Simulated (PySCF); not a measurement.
Two species compared at the same levels of theory.

First species: C7H5OP.
Atom-mapped SMILES: `[cH:1]1[cH:2][cH:3][c:4]2[p:5][cH:6][o:7][c:8]2[cH:9]1` (hydrogens: H10 on C1; H11 on C2; H12 on C3; H13 on C6; H14 on C9)

Second species: C3H11NSi.
SMILES: `CC(C)N[SiH3]`

Levels: PBE0/def2-SVPD for dipole moment, HOMO energy, LUMO energy, HOMO–LUMO gap, static isotropic polarisability and electronic spatial extent ⟨r²⟩ about the centre of nuclear charge; TDDFT PBE0/def2-SVPD for lowest singlet excitation; TDA PBE0/def2-SVPD for lowest triplet excitation (Tamm–Dancoff); GFN2-xTB for rotational constant A and rotational constant C. Geometries: GFN2-xTB. Each structure is a single optimised conformer of the isolated species, non-relativistic unless stated; the electronic structure was computed with PySCF and density fitting.

The conformers computed, where there is a choice (atom-mapped SMILES and torsion angles):
- `[CH3:1][CH:2]([CH3:3])[NH:4][SiH3:5]`: C1–C2–N4–Si5 154°

Values for the first species:

| Quantity | Value |
| --- | --- |
| Dipole moment | 1.08 D |
| HOMO energy | -6.64 eV |
| LUMO energy | -1.35 eV |
| HOMO–LUMO gap | 5.29 eV |
| Lowest singlet excitation | 4.73 eV |
| Lowest triplet excitation (Tamm–Dancoff) | 2.93 eV |
| Static isotropic polarisability | 104.5 au |
| Electronic spatial extent ⟨r²⟩ about the centre of nuclear charge | 1175 bohr² |
| Rotational constant A | 3.156 GHz |
| Rotational constant C | 0.936 GHz |

Problem. Estimate the same properties for the second species, and the change in each.

Solution. 
```csv
property,first,second,second less first
dipole moment,1.08 D,1.06 D,-0.02 D
HOMO energy,-6.64 eV,-6.70 eV,-0.06 eV
LUMO energy,-1.35 eV,0.38 eV,+1.73 eV
HOMO–LUMO gap,5.29 eV,7.08 eV,+1.79 eV
lowest singlet excitation,4.73 eV,5.76 eV,+1.03 eV
lowest triplet excitation (Tamm–Dancoff),2.93 eV,5.51 eV,+2.58 eV
static isotropic polarisability,104.5 au,73.2 au,-31.3 au
electronic spatial extent ⟨r²⟩ about the centre of nuclear charge,1175 bohr²,740 bohr²,-435 bohr²
rotational constant A,3.156 GHz,7.189 GHz,+4.033 GHz
rotational constant C,0.936 GHz,1.808 GHz,+0.872 GHz
```

On the first: No computed singlet falls in the visible range (750 to 380 nm, 1.65 to 3.26 eV); S1 lies 1.47 eV above its blue end. The dipole equals about 3.6 × 10⁻³⁰ C·m (1 D = 3.33564 × 10⁻³⁰ C·m).

On the second: The dipole equals about 3.5 × 10⁻³⁰ C·m (1 D = 3.33564 × 10⁻³⁰ C·m). The principal polarisabilities are 65.3, 70.9 and 83.4 au; their mean is the isotropic value.

Time and hardware: of two timed runs behind this (TDDFT PBE0/def2-SVPD; inputs of 14 to 16 atoms), the shorter took 26 s of wall time and the longer 62 s, on one thread (processor not recorded).
